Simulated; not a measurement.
All-electron atom: U3+ in [Rn] 5f3. Method: Dirac Kohn-Sham, exchange-only B88, spin-unpolarised, spherical densities, finite nucleus; open shells are shared between the two j in proportion to 2j + 1; Fermi nuclear charge, rms radius 5.8571 fm; computed with a radial shooting solver on a logarithmic mesh with Libxc functionals.

Unscreened Slater integrals over Kohn-Sham orbitals (cm^-1). Large and small components are both included.

integral          value
F0(5f7/2,5f7/2)  138700
F2(5f7/2,5f7/2)   68039
F4(5f7/2,5f7/2)   43943
F6(5f7/2,5f7/2)   32065
F0(5f7/2,5f5/2)  140400
F2(5f7/2,5f5/2)   68909
F4(5f7/2,5f5/2)   44525
G2(5f7/2,5f5/2)   68841
G4(5f7/2,5f5/2)   44490
G6(5f7/2,5f5/2)   32475
F0(5f7/2,6p3/2)  117080
F2(5f7/2,6p3/2)   53988
G2(5f7/2,6p3/2)   38592
G4(5f7/2,6p3/2)   28066
F0(5f7/2,6p1/2)  127140
G4(5f7/2,6p1/2)   34757
F0(5f5/2,5f5/2)  142160
F2(5f5/2,5f5/2)   69855
F4(5f5/2,5f5/2)   45169
F0(5f5/2,6p3/2)  117990
F2(5f5/2,6p3/2)   53766
G2(5f5/2,6p3/2)   37551
G4(5f5/2,6p3/2)   27444
F0(5f5/2,6p1/2)  128320
G2(5f5/2,6p1/2)   47972
F0(6p3/2,6p3/2)  106530
F2(6p3/2,6p3/2)   58472
F0(6p3/2,6p1/2)  112700
G2(6p3/2,6p1/2)   58444
F0(6p1/2,6p1/2)  120680

Run time: the run behind this took 0.15 s (wall time) on one thread (processor not recorded).
